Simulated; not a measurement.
Reactions of `BN[SiH2]OC`.

Gas-phase electronic energies from the program, PBE0-D4/def2-TZVP geometries. CCSD(T)/CBS adds triple-zeta CCSD(T) − MP2 to the extrapolated MP2 energy (def2 sets, frozen cores). This one scheme is used for every species. DFT in def2-TZVPP. No spin–orbit coupling; open shells (•) take unrestricted orbitals. For Se outer-core shells are correlated without core-valence functions, which leaves a few kJ/mol of doubt a bond. Scalar relativity is left out up to krypton. Each species was taken in one conformer, which may not be the lowest.

```json
{"reaction": "`BN[SiH2]OC` + H₂O → `BN[SiH2]O` + CH₃OH", "ωB97X-V (kcal/mol)": "-0.7", "MP2/CBS(def2) (kcal/mol)": "0.3"}
{"reaction": "`BN[SiH2]OC` + `O[SiH](O)[SiH3]` → `BO[SiH](O)[SiH3]` + `CO[SiH2]N`", "ωB97X-V (kcal/mol)": "-1.3", "MP2/CBS(def2) (kcal/mol)": "-0.9"}
{"reaction": "`BN[SiH2]OC` + CH₃NH₂ → `BN[SiH2]NC` + CH₃OH", "ωB97X-V (kcal/mol)": "9.5", "MP2/CBS(def2) (kcal/mol)": "9.2"}
{"reaction": "`BN[SiH2]OC` + `S[SiH2]Cl` → `CO[SiH2]S[SiH2]Cl` + `BN`", "ωB97X-V (kcal/mol)": "-4.7", "MP2/CBS(def2) (kcal/mol)": "-5.7"}
{"reaction": "`BN[SiH2]OC` + CH₃OH → `CO[SiH2]OC` + `BN`", "ωB97X-V (kcal/mol)": "-14.6", "MP2/CBS(def2) (kcal/mol)": "-14.0"}
{"reaction": "`BN[SiH2]OC` → `B[NH]`• + `CO[SiH2]`•", "ωB97X-V (kcal/mol)": "118.0", "MP2/CBS(def2) (kcal/mol)": "128.7"}
{"reaction": "`BN[SiH2]OC` + HCl → `BN[SiH2]Cl` + CH₃OH", "ωB97X-V (kcal/mol)": "-0.5", "MP2/CBS(def2) (kcal/mol)": "-1.0"}
{"reaction": "`BN[SiH2]OC` + H₂Se → `CO[SiH2][SeH]` + `BN`", "ωB97X-V (kcal/mol)": "-2.4", "MP2/CBS(def2) (kcal/mol)": "-3.4"}
{"reaction": "`BN[SiH2]OC` + SiH₄ → `BN[SiH2][SiH3]` + CH₃OH", "ωB97X-V (kcal/mol)": "26.0", "MP2/CBS(def2) (kcal/mol)": "28.0"}
{"reaction": "`BN[SiH2]OC` + NH₃ → `CO[SiH2]N` + `BN`", "ωB97X-V (kcal/mol)": "-3.3", "MP2/CBS(def2) (kcal/mol)": "-2.5"}
```

Task: Give the CCSD(T)/CBS values in the same order. (Best estimate.)

Result: the program gave: 0.1, -1.0, 9.3, -4.6, -13.9, 120.6, -0.3, -2.7, 26.2, -2.5 kcal/mol.

Largest T1 diagnostic: 0.030, for `B[NH]`•, so its coupled-cluster energy is less sure.

Wall-clock times of runs on species here (2 to 14 atoms): PBE0-D4/def2-TZVPP single point (22 runs), 0.2 to 3.6 s each on 2 to 4 threads, plus one NVIDIA H100 GPU for one of the runs; PBE0-D4/def2-TZVP vibrational analysis (17 runs), 0.8 s to 3.4 min each on 2 to 4 threads, plus one NVIDIA H100 GPU for one of the runs. They ran on various AMD EPYC, Arm Neoverse and Intel Xeon processors (where recorded). Some hosts and some GPUs were shared with other jobs. The program was a development build.
